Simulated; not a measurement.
Program: an electronic-structure code. Geometries: PBE0-D4/def2-TZVP. ΔE: electronic, gas phase. CCSD(T)/CBS adds triple-zeta CCSD(T) − MP2 to the extrapolated MP2 energy (def2 sets, frozen cores). This one scheme is used for every species, atoms too. Functionals use def2-TZVPP. Open shells (•) are unrestricted, without spin–orbit coupling. Spin–orbit coupling would lower the free atoms: a little for C, Si. Scalar relativity is left out up to krypton.

Consider the atomization: `C[CH]1[SiH2][Zn]1` → 2 C• + 6 H• + Si• + Zn (atom).

`C[CH]1[SiH2][Zn]1`:

```xyz
10

C     0.308   -0.156   -1.310
C     0.063    0.653   -0.066
Si   -0.355   -0.248    1.605
Zn   -1.266    1.796    0.953
H     1.172   -0.827   -1.189
H    -0.552   -0.778   -1.565
H     0.524    0.483   -2.173
H     0.898    1.345    0.130
H     0.702   -1.086    2.265
H    -1.493   -1.184    1.350
```

| species | PBE0-D4 energy (Eh) |
| --- | --- |
| `C[CH]1[SiH2][Zn]1` | -2148.18318 |
| C• | -37.80537 |
| H• | -0.50104 |
| Si• | -289.24948 |
| Zn (atom) | -1779.14422 |

Q: Work out ΔE.

A: ΔE = 6 × (-0.50104) + 2 × (-37.80537) + (-289.24948) + (-1779.14422) − (-2148.18318) = 1.17250 Eh = +735.8 kcal/mol. CCSD(T)/CBS gives +732.0 kcal/mol.

Largest T1 diagnostic among the species: 0.019.

From PBE to PBE0 (25 % exact exchange), in def2-TZVPP and without D4, ΔE moves by −9.1 kcal/mol: exact exchange takes away binding that semilocal exchange gives to molecules. The D4 term adds +8.2 kcal/mol with B3LYP and +4.3 kcal/mol with PBE0; it sums over pairs of atoms, weighted by their polarisabilities, and B3LYP, whose exchange is more repulsive, gets the larger term. In def2-TZVPP, CCSD(T) changes the Hartree–Fock value by +189.8 kcal/mol (the triples alone add +13.3 kcal/mol) and MP2 by +195.7 kcal/mol; breaking electron pairs costs correlation energy, which Hartree–Fock lacks.

B3LYP here is the variant with VWN-RPA as its local correlation; programs differ in this.

For atomizations the MP2-based limit and the directly extrapolated one differ by several kJ/mol either way, and by 10 to 25 for some Ge, Se and Sn compounds, so smaller differences from it don't rank the levels.

Wall times of runs on species here (10 atoms): PBE0-D4/def2-TZVPP single point, 3.3 s; PBE0-D4/def2-TZVP relaxation, 24 s. They ran on 4 threads of Arm Neoverse V2. The hosts were shared, so the times are rough. The program was a development build.
